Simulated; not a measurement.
Es29+, 70 electrons, occupied as [Xe] 4f14 5d2 (the NIST ground configuration). Calculated with a radial shooting solver on a logarithmic mesh with Libxc functionals: Dirac Kohn-Sham, relativistic LDA (MacDonald-Vosko exchange, VWN5 correlation), spin-unpolarised, spherical densities, finite nucleus; open shells fill j = l - 1/2 first; Fermi nuclear charge, rms radius 5.85 fm (estimated from 0.836 A^(1/3) + 0.57 fm).

X-ray form factor f0, the Fourier transform of the density (f0(0) = 70):

| sin(theta)/lambda (1/angstrom) | f0 (electrons) |
|---|---|
| 0.05 | 69.855 |
| 0.1 | 69.423 |
| 0.15 | 68.714 |
| 0.2 | 67.746 |
| 0.25 | 66.540 |
| 0.3 | 65.123 |
| 0.4 | 61.778 |
| 0.5 | 57.970 |
| 0.6 | 53.950 |
| 0.8 | 46.082 |
| 1 | 39.220 |
| 1.25 | 32.382 |
| 1.5 | 27.120 |
| 2 | 19.830 |

Timing: the run behind this took 0.16 s (wall time) on one thread (processor not recorded).
